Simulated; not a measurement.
Two spin states of each member, B-XY, Y = hydroxy. Gas-phase values, no solvent. All members are anions, and their triplets may not be bound against loss of an electron. An unbound electron is held only by the finite basis, so the gaps are values for aug-cc-pVTZ and can shift with more diffuse functions. Strings in code marks are SMILES.

Quantity: adiabatic spin-state energy, in kJ/mol.

Level 1: frozen-core fic-MRCISD+Q@CASSCF(2e,2o)/aug-cc-pVTZ // B3LYP-D3(BJ)/def2-TZVPD
Level 2: CAM-B3LYP/aug-cc-pVTZ // B3LYP-D3(BJ)/def2-TZVPD
Level 3: PBE/aug-cc-pVTZ // B3LYP-D3(BJ)/def2-TZVPD
Level 4: r2SCAN/aug-cc-pVTZ // B3LYP-D3(BJ)/def2-TZVPD

```csv
species,level 1,level 2,level 3,level 4
`O[B-]S`: multiplicity 3 minus multiplicity 1,…,124.6,97.1,…
`[BH-]O`: multiplicity 3 minus multiplicity 1,53.7,50.1,44.1,33.76
`O[B-]O`: multiplicity 3 minus multiplicity 1,81.6,84.0,85.6,…
```

Problem. Some entries are withheld; supply them.

Solution. 
- `O[B-]S`: multiplicity 3 minus multiplicity 1, level 1: 161.8
- `O[B-]S`: multiplicity 3 minus multiplicity 1, level 4: 85.3
- `O[B-]O`: multiplicity 3 minus multiplicity 1, level 4: 67.6
